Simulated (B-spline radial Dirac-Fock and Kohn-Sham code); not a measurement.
# How the binding energies of C⁴⁺ add up

System: C⁴⁺, 1s2, inside a Watson sphere of charge -4 and radius 1.8 Å (a model of the Madelung potential; inside it an electron's potential energy is raised by 32.0 eV); nuclear rms radius 2.4702 fm (A = 12).

Method: relaxed Dirac-Fock hole states (ΔSCF) with Breit and QED corrections and a finite nucleus. Computed with a radial B-spline solver. No correlation. Energies are counted from the vacuum level.

All terms are in eV, carry their sign (relaxation lowers the binding energy) and add up to the binding energy; ⟨r⟩ is the mean radius of the orbital in the initial state.

```tsv
subshell	−ε (Koopmans)	relaxation	Breit	QED	binding energy	⟨r⟩ (bohr)
K (1s)	360.5	-1.52	-0.07	-0.02	358.9	0.267
```
